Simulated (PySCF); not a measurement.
C₆H₂FNOS.
Atom-mapped SMILES: `[N:1]#[C:2][c:3]1[cH:4][o:5][c:6]([F:7])[cH:8][c:9]1=[S:10]` (hydrogens: H11 on C4; H12 on C8)

All values: wB97X-D/def2-SVPD (PySCF, non-relativistic), on one gas-phase PBE0-D3(BJ)/def2-SVP geometry that isn't relaxed in the solvent. The solvent is an IEF-PCM continuum (cavity from Bondi-type radii × 1.2). Specific hydrogen bonds and non-electrostatic terms are outside this model.

Gas phase at wB97X-D/def2-SVPD: HOMO -8.64 eV, LUMO -1.26 eV, dipole 5.52 D.

Problem. What does the continuum do to the energy, the frontier levels and the dipole at wB97X-D/def2-SVPD in benzene and chloroform?

Solution. 
```
   solvent      ε  E(solvent) − E(gas) (kcal/mol)  polarisation term (kcal/mol)  distortion of the solute (kcal/mol)  HOMO (eV)  LUMO (eV)  dipole (D)
   benzene  2.271                           -4.71                         -5.42                                 0.71      -8.65      -1.13        6.76
chloroform  4.711                           -7.71                         -9.69                                 1.98      -8.68      -1.07        7.60
```

The first energy column is the sum of the next two and covers electrostatics alone. From benzene to chloroform the lowering changes by a factor 1.64, Onsager's factor (ε − 1)/(2ε + 1) by 1.55 and ε itself by 2.1.

Problem. Which radius a makes the point-dipole formula ΔE = −[(ε − 1)/(2ε + 1)]·μ²/a³ give the value in chloroform, with the gas-phase dipole?

Solution. μ = 2.172 au and |ΔE| = 0.01229 Eh give a = 2.73 Å; the farthest nucleus lies 3.53 Å from the centroid of the nuclei, so such a sphere wouldn't even hold the nuclei. The formula assumes a rigid point dipole at the centre of a sphere.

Problem. How does the static polarisability (wB97X-D/def2-SVPD, frozen core, with the continuum's full static response) change?

Solution. 
```tsv
medium	isotropic (au)	principal values (au)	⟨r²⟩ of the electrons (bohr²)
gas	102.5	57.2, 106.9, 143.5	1637.6
benzene	121.1	64.9, 124.1, 174.4	1639.3
chloroform	134.2	71.5, 135.6, 195.5	1640.5
```

The isotropic value in chloroform is 1.31 times the gas-phase one; no cavity-field correction is applied. ⟨r²⟩ is taken about the centre of nuclear charge.

The pairwise dispersion term of wB97X-D wasn't added to the energies; at a given geometry it leaves orbitals and properties as they are.

Timing: 3 timed runs behind this (TDDFT wB97X-D/def2-SVPD; inputs of 12 atoms) took 42 to 50 s of wall time each, on one thread of Arm Neoverse V2. The hosts were shared, so the times are rough.
